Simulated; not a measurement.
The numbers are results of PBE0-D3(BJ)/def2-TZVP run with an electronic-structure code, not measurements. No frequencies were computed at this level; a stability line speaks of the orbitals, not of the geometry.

Input:
```yaml
crystal:
  periodic: [false, false, false]
  atoms:
    - { symbol: Al, position_ang: [2.072197, -0.327712, 0.067797] }
    - { symbol: C, position_ang: [0.162417, -0.012555, 0.05511] }
    - { symbol: Si, position_ang: [-1.663329, 0.265263, 0.070169] }
    - { symbol: H, position_ang: [2.742127, -1.625637, -0.462478] }
    - { symbol: H, position_ang: [3.116018, 0.687638, 0.61054] }
    - { symbol: H, position_ang: [-1.937061, 1.690247, 0.297762] }
    - { symbol: H, position_ang: [-2.263528, -0.532084, 1.148928] }
    - { symbol: H, position_ang: [-2.228839, -0.145157, -1.222044] }
basis:
  gaussian: { orbitals: def2-tzvp }
hamiltonian:
  xc: pbe0
  dispersion: d3bj
relax:
  max_steps: 150
magnetization:
  spin_polarized: true
  initial_magnetization: 2
```

Output:

```
Functional definition: PBE0
947 factors; their error is unknown
mean field evaluation 1: about -15579.6104 eV, gradient 2.1e1 eV
mean field evaluation 2: about -15578.4496 eV, gradient 2.4e1 eV
mean field evaluation 4: about -15582.1237 eV, gradient 5.9e-1 eV
mean field evaluation 8: about -15582.1741 eV, gradient 9.5e-2 eV
mean field evaluation 16: about -15582.1741 eV, gradient 3.3e-5 eV
mean field -15582.17412539 eV, -572.6343371312 hartree, gradient 3.3e-5 eV, S^2 2.008905; 0 other end points of the search recorded, 0 dependent functions left out
reference -15582.17416376 eV, -572.6343385410 hartree; 20, 18 occupied and 115, 117 virtual orbitals, 947 factors
relax step   1: F+E_penalty+E_count = -15582.29530485 eV  Δ(F+E_penalty+E_count) = +0.000e0 eV  max|allowed force component| = 8.038e-1 eV/Å  Δτ_max = 0.0000 Å  (28 SCF iters, accepted)
these checks for a lower state are left out or cut short: starts, cluster_reference, orbital_swaps, neighbouring_geometries, increment
947 factors; their error is unknown
mean field -15582.24708295 eV, -572.6370182719 hartree, gradient 2.0e-5 eV, S^2 2.008748; 0 other end points of the search recorded, 0 dependent functions left out
reference -15582.24712116 eV, -572.6370196760 hartree; 20, 18 occupied and 115, 117 virtual orbitals, 947 factors
relax step   2: F+E_penalty+E_count = -15582.36885987 eV  Δ(F+E_penalty+E_count) = -7.356e-2 eV  max|allowed force component| = 3.199e-1 eV/Å  Δτ_max = 0.1336 Å  (32 SCF iters, accepted)
these checks for a lower state are left out or cut short: starts, cluster_reference, orbital_swaps, neighbouring_geometries, increment
947 factors; their error is unknown
mean field -15582.24978936 eV, -572.6371177308 hartree, gradient 1.9e-5 eV, S^2 2.008727; 0 other end points of the search recorded, 0 dependent functions left out
reference -15582.24982757 eV, -572.6371191348 hartree; 20, 18 occupied and 115, 117 virtual orbitals, 947 factors
relax step   3: F+E_penalty+E_count = -15582.37169339 eV  Δ(F+E_penalty+E_count) = -2.834e-3 eV  max|allowed force component| = 9.857e-2 eV/Å  Δτ_max = 0.0082 Å  (33 SCF iters, accepted)
these checks for a lower state are left out or cut short: starts, cluster_reference, orbital_swaps, neighbouring_geometries, increment
947 factors; their error is unknown
mean field evaluation 32: about -15582.2031 eV, gradient 6.8e-4 eV
mean field -15582.24991829 eV, -572.6371224688 hartree, gradient 1.9e-5 eV, S^2 2.008710; 0 other end points of the search recorded, 0 dependent functions left out
reference -15582.24995648 eV, -572.6371238722 hartree; 20, 18 occupied and 115, 117 virtual orbitals, 947 factors
relax step   4: F+E_penalty+E_count = -15582.37193409 eV  Δ(F+E_penalty+E_count) = -2.407e-4 eV  max|allowed force component| = 5.411e-2 eV/Å  Δτ_max = 0.0088 Å  (33 SCF iters, accepted)
these checks for a lower state are left out or cut short: starts, cluster_reference, orbital_swaps, neighbouring_geometries, increment
947 factors; their error is unknown
mean field -15582.24996822 eV, -572.6371243038 hartree, gradient 8.4e-6 eV, S^2 2.008705; 0 other end points of the search recorded, 0 dependent functions left out
reference -15582.25000642 eV, -572.6371257074 hartree; 20, 18 occupied and 115, 117 virtual orbitals, 947 factors
relax step   5: F+E_penalty+E_count = -15582.37197967 eV  Δ(F+E_penalty+E_count) = -4.558e-5 eV  max|allowed force component| = 2.101e-3 eV/Å  Δτ_max = 0.0025 Å  (26 SCF iters, accepted)
947 factors; their error is unknown
mean field -15582.24996822 eV, -572.6371243038 hartree, gradient 8.6e-6 eV, S^2 2.008705; 1 other end points of the search recorded, 0 dependent functions left out
reference -15582.25000642 eV, -572.6371257074 hartree; 20, 18 occupied and 115, 117 virtual orbitals, 947 factors
Total energy: -15582.37201786 eV, -572.6416095453 hartree
Atom 0 at     2.083328    -0.331390     0.068700 Å, force     0.002101    -0.000450     0.000112 eV/Å
Atom 1 at     0.197360    -0.029637     0.068461 Å, force    -0.000306    -0.000155     0.000147 eV/Å
Atom 2 at    -1.608972     0.258953     0.070780 Å, force    -0.000111     0.000541    -0.000151 eV/Å
Atom 3 at     2.648517    -1.695083    -0.507087 Å, force    -0.000322     0.000795     0.000150 eV/Å
Atom 4 at     3.045234     0.788198     0.644881 Å, force    -0.000653    -0.000399    -0.000398 eV/Å
Atom 5 at    -1.917131     1.698509     0.297594 Å, force     0.000096     0.000163    -0.000078 eV/Å
Atom 6 at    -2.246519    -0.538769     1.155326 Å, force    -0.000652    -0.000471     0.000817 eV/Å
Atom 7 at    -2.201814    -0.150777    -1.232871 Å, force    -0.000152    -0.000024    -0.000598 eV/Å
Dipole moment:    -0.020542     0.003659    -0.000199 e Å
```

Cost: around 40 core-seconds (rough).
